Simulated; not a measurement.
Problem. These are the eigenvalues of the occupied orbitals of an atom or ion with whole-number occupations (eV). Method: scalar-relativistic Kohn-Sham, r2SCAN, spin-polarised, spherical densities, finite nucleus; meta-GGA in the generalised Kohn-Sham scheme; Fermi nuclear charge, rms radius of each element as measured or else 0.836 A^(1/3) + 0.57 fm; computed with a radial shooting solver on a logarithmic mesh with Libxc functionals.

orbital  eigenvalue
1s down   -157938.8
1s up     -157938.8
2s up     -31183.82
2s down   -31183.81
2p up     -24595.82
2p down   -24595.80
3s up     -8288.719
3s down   -8287.514
3p up     -6503.977
3p down   -6502.659
3d up     -5240.461
3d down   -5239.440
4s up     -2364.243
4s down   -2363.711
4p up     -1782.915
4p down   -1782.626
4d up     -1299.008
4d down   -1298.601
4f up     -823.7359
4f down   -822.7618
5s up     -661.2419
5s down   -658.1854
5p up     -473.1160
5p down   -469.0382
5d up     -302.0558
5d down   -297.5201
6s up     -195.4579
6s down   -192.6320
6p up     -142.7603
5f up     -141.6301
6p down   -141.0181
5f down   -137.3747

Which element is it, and in what charge state? The configuration may be excited. Open shells, if any, are filled with parallel spins first.

Solution. Z = 104, rutherfordium, charge +8: Rf8+ in [Rn] 5f10. The list shows which subshells hold electrons but not how many an open one holds; the 1s level, -5804.1 hartree, gives Z - s = 107.7 by -(Z - s)^2/2, which with screening and relativity narrows Z to a few neighbours, and the depths of the outer levels then fix element, charge and occupations together.

The run behind this took 0.29 s of wall time on one thread (processor not recorded).
